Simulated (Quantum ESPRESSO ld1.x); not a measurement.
All-electron atom: Pu78+ in [Ne] 3s2 3p4 (the NIST ground configuration). Method: Dirac Kohn-Sham, relativistic LDA (MacDonald-Vosko exchange, VWN5 correlation), spin-unpolarised, spherical densities, point nucleus; open shells fill j = l - 1/2 first; computed with ld1.x of Quantum ESPRESSO 7.5.

Spin-orbit splittings of the eigenvalues, e(l+1/2) - e(l-1/2), with zeta = 2 splitting/(2l+1) and mean radii in bohr:

[
 {"shell": "2p", "occ.": "6", "splitting (eV)": "4276", "zeta (eV)": "2851", "<r> j=l-1/2": "0.04394", "<r> j=l+1/2": "0.05409"},
 {"shell": "3p", "occ.": "4", "splitting (eV)": "1159", "zeta (eV)": "772.6", "<r> j=l-1/2": "0.1249", "<r> j=l+1/2": "0.1403"}
]

Cost: the calculation behind this took 0.7 s (wall time) on one thread (processor not recorded).
